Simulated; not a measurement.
Program: an electronic-structure code. Geometries: PBE0-D4/def2-TZVP. ΔE: electronic, gas phase. CBS: MP2 limit from def2 TZ/QZ plus the TZ coupled-cluster correction, frozen cores. This one scheme is used for every species. Functionals use def2-TZVPP. B3LYP here is the variant with VWN-RPA as its local correlation; programs differ in this. def2 core potentials past Kr. For Sn outer-core shells are correlated without core-valence functions, which leaves a few kJ/mol of doubt a bond. Each species was taken in one conformer, which may not be the lowest.

`C[S][Sn][F]` + silanol → `C[S][Sn][O][SiH3]` + H–F  (ligand exchange at the Sn–F bond)

```json
{"level": "LDA (SPW92)", "ΔE (kJ/mol)": "26.5"}
{"level": "B3LYP-D4", "ΔE (kJ/mol)": "23.7"}
{"level": "LC-ωPBE", "ΔE (kJ/mol)": "33.2"}
{"level": "HF/def2-SVP", "ΔE (kJ/mol)": "28.0"}
```

Q: What does CCSD(T)/CBS give? (An estimate is asked.)

A: Computed: +15.5 kJ/mol. The listed levels differ from it by 11.0, 8.2, 17.7, 12.5 kJ/mol.

Largest T1 diagnostic among the species: 0.016.

From BLYP to BHLYP (50 % exact exchange), in def2-TZVPP and without D4, ΔE moves by −8.2 kJ/mol. The D4 term adds −11.9 kJ/mol with B3LYP and −6.9 kJ/mol with PBE0; it sums over pairs of atoms, weighted by their polarisabilities, and B3LYP, whose exchange is more repulsive, gets the larger term.

CCSD(T)/CBS has its own doubt, a few kJ/mol and more with outer-core shells, so smaller differences from it don't rank the levels.

Wall-clock times of runs on species here (2 to 11 atoms): PBE0-D4/def2-TZVPP single point (4 runs), 0.15 to 8 s each on 2 threads, plus one NVIDIA H100 GPU for one of the runs; PBE0-D4/def2-TZVP vibrational analysis (3 runs), 1.2 s to 2.3 min each on 2 threads. The processor was AMD EPYC 7R13 (where recorded). Some hosts and some GPUs were shared with other jobs. The program was a development build.
